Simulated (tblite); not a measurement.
A geometry optimisation, step by step.

Compound: C₆H₁₂BF.
Numbering: `[CH3:1][CH2:2][C@@H:3]1[CH2:4][BH:5][CH2:6][C@@H:7]1[F:8]` (hydrogens: H9, H10, H11 on C1; H12, H13 on C2; H14 on C3; H15, H16 on C4; H17 on B5; H18, H19 on C6; H20 on C7)

Computed with GFN2-xTB (tblite), gas phase: L-BFGS steps from a force-field or distance-geometry start until the largest atomic force falls under 0.01 eV/Å. 8 of its 62 geometries are shown.

Step 0: E = -678.0553 eV, largest atomic force 1.645 eV/Å
```
atom  x, y, z in Å  |  force x, y, z in eV/Å
C1      2.623   -0.096   -0.175   -0.164  -0.056   0.044
C2      1.340    0.675   -0.559    0.459   0.092   0.483
C3      0.129    0.183    0.255    0.223   0.484  -0.429
C4     -0.305   -1.236   -0.110   -0.258  -0.925   0.395
B5     -1.857   -1.259    0.193    0.400  -0.084   1.593
C6     -2.343    0.230    0.396   -0.224  -0.327  -0.248
C7     -1.119    1.079    0.031    0.032   0.217   0.806
F8     -1.210    1.473   -1.288    0.066   0.101   0.176
H9      2.516   -1.173   -0.427    0.118   0.722   0.232
H10     2.817    0.009    0.917   -0.071  -0.128  -0.830
H11     3.473    0.318   -0.741   -0.309  -0.253   0.341
H12     1.161    0.556   -1.639   -0.053   0.134   0.421
H13     1.508    1.751   -0.329   -0.148  -0.545  -0.270
H14     0.373    0.221    1.336   -0.121   0.016  -0.459
H15    -0.142   -1.460   -1.175    0.361   0.054   0.386
H16     0.221   -1.986    0.545   -0.239   0.568  -0.985
H17    -2.306   -2.103    0.876   -0.361  -0.242  -0.655
H18    -2.616    0.374    1.464    0.004   0.083  -0.764
H19    -3.205    0.466   -0.250    0.256   0.266   0.459
H20    -1.063    1.987    0.679    0.028  -0.177  -0.696
```

Step 9: E = -678.4372 eV, largest atomic force 0.278 eV/Å
```
atom  x, y, z in Å  |  force x, y, z in eV/Å
C1      2.617   -0.092   -0.176   -0.063   0.073  -0.064
C2      1.352    0.677   -0.548   -0.107  -0.077   0.052
C3      0.136    0.193    0.248   -0.019  -0.107   0.020
C4     -0.308   -1.262   -0.059   -0.021   0.223   0.014
B5     -1.831   -1.292    0.360    0.071   0.135  -0.015
C6     -2.327    0.214    0.420    0.095  -0.037  -0.010
C7     -1.111    1.078    0.038    0.054  -0.150   0.025
F8     -1.208    1.487   -1.290   -0.037  -0.209   0.179
H9      2.513   -1.147   -0.419    0.021   0.043   0.009
H10     2.821    0.001    0.890   -0.016  -0.005  -0.060
H11     3.467    0.306   -0.726    0.016  -0.031   0.014
H12     1.145    0.571   -1.619    0.055   0.010   0.145
H13     1.497    1.742   -0.342    0.022  -0.062  -0.034
H14     0.370    0.240    1.320    0.002   0.074  -0.084
H15    -0.156   -1.450   -1.129   -0.195   0.022   0.108
H16     0.324   -1.989    0.456   -0.011   0.074   0.002
H17    -2.434   -2.221    0.748    0.029   0.124  -0.216
H18    -2.651    0.452    1.438    0.070   0.044  -0.070
H19    -3.168    0.487   -0.221    0.017  -0.146   0.003
H20    -1.050    2.013    0.608    0.018   0.002  -0.017
```

Step 17: E = -678.4846 eV, largest atomic force 0.091 eV/Å
```
atom  x, y, z in Å  |  force x, y, z in eV/Å
C1      2.618   -0.089   -0.181   -0.011   0.022  -0.013
C2      1.351    0.676   -0.541   -0.015  -0.009   0.016
C3      0.147    0.199    0.270    0.000  -0.025   0.003
C4     -0.304   -1.245   -0.018   -0.002   0.023   0.013
B5     -1.818   -1.284    0.391   -0.031   0.004  -0.058
C6     -2.311    0.213    0.452   -0.005   0.002   0.030
C7     -1.101    1.066    0.049    0.010  -0.021   0.000
F8     -1.221    1.407   -1.292    0.024  -0.012   0.019
H9      2.514   -1.144   -0.424    0.018   0.023   0.008
H10     2.822    0.003    0.885    0.025  -0.017  -0.023
H11     3.469    0.307   -0.731    0.001  -0.005   0.005
H12     1.138    0.565   -1.607    0.003  -0.001   0.042
H13     1.498    1.741   -0.342    0.038  -0.007  -0.029
H14     0.388    0.273    1.337    0.014   0.002  -0.031
H15    -0.257   -1.428   -1.099    0.029   0.043   0.027
H16     0.365   -1.971    0.441   -0.024  -0.031   0.013
H17    -2.476   -2.223    0.596   -0.002  -0.021  -0.017
H18    -2.649    0.503    1.447   -0.027  -0.020   0.041
H19    -3.144    0.425   -0.221   -0.014   0.009   0.029
H20    -1.034    2.019    0.587   -0.032   0.043  -0.074
```

Step 26: E = -678.4920 eV, largest atomic force 0.069 eV/Å
```
atom  x, y, z in Å  |  force x, y, z in eV/Å
C1      2.626   -0.089   -0.183   -0.029   0.014  -0.008
C2      1.352    0.672   -0.534   -0.004   0.008   0.016
C3      0.149    0.205    0.290    0.013  -0.016  -0.033
C4     -0.307   -1.237   -0.008    0.018   0.021   0.003
B5     -1.828   -1.283    0.373   -0.002   0.020  -0.006
C6     -2.316    0.213    0.467    0.002   0.030   0.009
C7     -1.106    1.064    0.053    0.029  -0.009  -0.050
F8     -1.220    1.357   -1.299    0.002  -0.004  -0.036
H9      2.525   -1.144   -0.429    0.019   0.014   0.011
H10     2.843   -0.001    0.880   -0.003  -0.008  -0.026
H11     3.471    0.313   -0.739   -0.029  -0.019   0.007
H12     1.133    0.555   -1.598   -0.011  -0.021   0.051
H13     1.512    1.738   -0.352   -0.011   0.009   0.023
H14     0.398    0.285    1.355   -0.032  -0.007  -0.048
H15    -0.242   -1.400   -1.091    0.013  -0.005   0.019
H16     0.345   -1.979    0.449    0.018   0.008   0.018
H17    -2.485   -2.231    0.541   -0.010  -0.001  -0.019
H18    -2.645    0.492    1.468    0.032  -0.021   0.058
H19    -3.157    0.439   -0.191   -0.012   0.016  -0.006
H20    -1.051    2.042    0.546   -0.003  -0.030   0.018
```

Step 35: E = -678.4990 eV, largest atomic force 0.071 eV/Å
```
atom  x, y, z in Å  |  force x, y, z in eV/Å
C1      2.628   -0.089   -0.182   -0.036   0.010  -0.017
C2      1.348    0.671   -0.517    0.003  -0.006  -0.004
C3      0.141    0.208    0.299    0.054  -0.015  -0.002
C4     -0.305   -1.236    0.004    0.035   0.037  -0.004
B5     -1.837   -1.280    0.339    0.010   0.025  -0.022
C6     -2.313    0.217    0.478    0.008   0.047  -0.011
C7     -1.111    1.057    0.031    0.067   0.012  -0.019
F8     -1.224    1.301   -1.331   -0.029  -0.009   0.001
H9      2.532   -1.143   -0.430   -0.017   0.012   0.012
H10     2.865   -0.005    0.877   -0.015   0.019  -0.040
H11     3.458    0.318   -0.757   -0.010  -0.015   0.046
H12     1.116    0.543   -1.577    0.043   0.050   0.011
H13     1.507    1.738   -0.336   -0.001  -0.022  -0.014
H14     0.367    0.301    1.367    0.007  -0.004   0.000
H15    -0.206   -1.402   -1.075   -0.008  -0.046   0.006
H16     0.343   -1.966    0.484   -0.019  -0.030   0.014
H17    -2.507   -2.225    0.445   -0.038  -0.055   0.004
H18    -2.569    0.464    1.510    0.018  -0.010   0.019
H19    -3.183    0.487   -0.121   -0.061  -0.027   0.001
H20    -1.058    2.050    0.491   -0.010   0.024   0.018
```

Step 44: E = -678.5038 eV, largest atomic force 0.038 eV/Å
```
atom  x, y, z in Å  |  force x, y, z in eV/Å
C1      2.623   -0.086   -0.182   -0.006   0.011   0.009
C2      1.349    0.680   -0.516   -0.007  -0.008  -0.014
C3      0.139    0.209    0.292    0.022  -0.009  -0.006
C4     -0.305   -1.240    0.009    0.026   0.016  -0.022
B5     -1.845   -1.277    0.310    0.017   0.010   0.002
C6     -2.308    0.220    0.483    0.018   0.015   0.013
C7     -1.113    1.057    0.013    0.029  -0.021  -0.004
F8     -1.234    1.273   -1.353   -0.023   0.005   0.011
H9      2.518   -1.142   -0.422   -0.003   0.012   0.009
H10     2.861    0.006    0.875   -0.005  -0.013   0.020
H11     3.458    0.312   -0.754    0.000  -0.011  -0.001
H12     1.129    0.570   -1.579   -0.007   0.008  -0.016
H13     1.509    1.745   -0.322   -0.005  -0.021   0.004
H14     0.358    0.307    1.361    0.008   0.009  -0.006
H15    -0.177   -1.440   -1.060    0.000   0.004  -0.030
H16     0.321   -1.968    0.522   -0.010   0.014   0.027
H17    -2.524   -2.222    0.382   -0.007  -0.008  -0.004
H18    -2.494    0.437    1.537   -0.025   0.002   0.025
H19    -3.211    0.510   -0.055   -0.002   0.009  -0.002
H20    -1.057    2.059    0.457   -0.018  -0.026  -0.015
```

Step 52: E = -678.5049 eV, largest atomic force 0.013 eV/Å
```
atom  x, y, z in Å  |  force x, y, z in eV/Å
C1      2.621   -0.086   -0.180   -0.006   0.002   0.004
C2      1.350    0.682   -0.520    0.000   0.004  -0.006
C3      0.140    0.209    0.285    0.007   0.003   0.000
C4     -0.303   -1.240    0.004    0.001   0.011   0.002
B5     -1.845   -1.276    0.305   -0.001  -0.001   0.000
C6     -2.306    0.221    0.491   -0.003   0.002   0.002
C7     -1.113    1.055    0.011    0.007  -0.003   0.001
F8     -1.246    1.266   -1.354   -0.006   0.004   0.008
H9      2.513   -1.142   -0.417    0.002   0.002  -0.002
H10     2.854    0.006    0.879   -0.006  -0.002   0.007
H11     3.460    0.307   -0.750   -0.004  -0.008   0.002
H12     1.132    0.578   -1.585    0.001  -0.009  -0.007
H13     1.508    1.745   -0.320    0.007   0.004  -0.004
H14     0.363    0.309    1.353   -0.006  -0.004   0.003
H15    -0.166   -1.447   -1.063    0.007  -0.001   0.008
H16     0.315   -1.964    0.534    0.002   0.003  -0.013
H17    -2.525   -2.221    0.368    0.004   0.001  -0.002
H18    -2.489    0.435    1.546    0.003  -0.001   0.007
H19    -3.210    0.515   -0.041   -0.010  -0.006  -0.005
H20    -1.059    2.058    0.451    0.003  -0.002  -0.005
```

Step 61: E = -678.5051 eV, largest atomic force 0.009 eV/Å
```
atom  x, y, z in Å  |  force x, y, z in eV/Å
C1      2.619   -0.087   -0.178   -0.002  -0.004   0.001
C2      1.350    0.682   -0.523    0.000   0.002  -0.005
C3      0.140    0.212    0.283    0.003   0.002  -0.002
C4     -0.301   -1.238    0.002   -0.002   0.005   0.003
B5     -1.842   -1.275    0.305    0.000  -0.002  -0.005
C6     -2.305    0.221    0.495    0.007  -0.001  -0.003
C7     -1.114    1.056    0.012    0.007  -0.001   0.000
F8     -1.252    1.267   -1.353    0.003   0.002   0.001
H9      2.510   -1.142   -0.415   -0.001  -0.008   0.002
H10     2.846    0.005    0.883    0.004   0.000   0.001
H11     3.461    0.303   -0.745    0.001   0.003   0.008
H12     1.133    0.574   -1.587   -0.003  -0.004  -0.007
H13     1.512    1.746   -0.327   -0.004   0.004   0.002
H14     0.362    0.310    1.352    0.001   0.005  -0.004
H15    -0.162   -1.446   -1.065   -0.003   0.004   0.005
H16     0.318   -1.961    0.531   -0.003   0.003  -0.005
H17    -2.522   -2.220    0.363   -0.001  -0.005   0.002
H18    -2.487    0.435    1.550    0.003  -0.002   0.002
H19    -3.212    0.512   -0.037   -0.001   0.001   0.002
H20    -1.057    2.059    0.450   -0.008  -0.002   0.001
```

Problem. Summarise the path.

Solution. The energy falls by 10.37 kcal/mol from step 0 to step 61; nine tenths of that is first reached at step 11. It falls at every step. The largest force goes from 1.645 to 0.009 eV/Å. Among the bonds C4–H16 changes most, from 1.126 to 1.090 Å; the atoms move by 0.171 Å rms after alignment.

What follows is the cost of the whole relaxation. Time: 0.28 s. Hardware: one thread of an Intel Xeon 6975P-C, on a shared host.
